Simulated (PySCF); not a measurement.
Calculation: PySCF with ωB97X-D3(BJ)/def2-TZVP // PBE0-D3(BJ)/def2-TZVP. All species are isolated molecules in the gas phase. One relaxed conformer stands for a flexible species; it need not be the lowest. Delta-SCF ions had no search for a lower state. Excitations are Tamm–Dancoff values on a coarser integration grid. The basis has no diffuse functions, so Rydberg states are missing or too high.

Reference species (SMILES): `[SiH2]=C[SiH2][SiH3]` (Si–C–Si–Si torsion 0°) (neutral, multiplicity 1).

- HOMO = -9.16 eV
- vertical ionisation energy (Delta-SCF) = 8.82 eV
- T1 excitation (TDA) = 2.92 eV

After one change: the HOMO drops by 0.24 eV; the vertical ionisation energy (Delta-SCF) rises by 0.35 eV; the T1 excitation (TDA) goes up by 1.71 eV.

### Question
Name the change that produced these shifts. The new species is one of these.
(A) `C1[SiH2][SiH2][SiH2]1`
(B) `C[SiH2][SiH]=[SiH2]` (C–Si–Si–Si torsion 105°)
(C) `C/[SiH]=[SiH]\[SiH3]`
(D) `[SiH2]=C([SiH3])[SiH3]`

### Answer
A, `C1[SiH2][SiH2][SiH2]1`
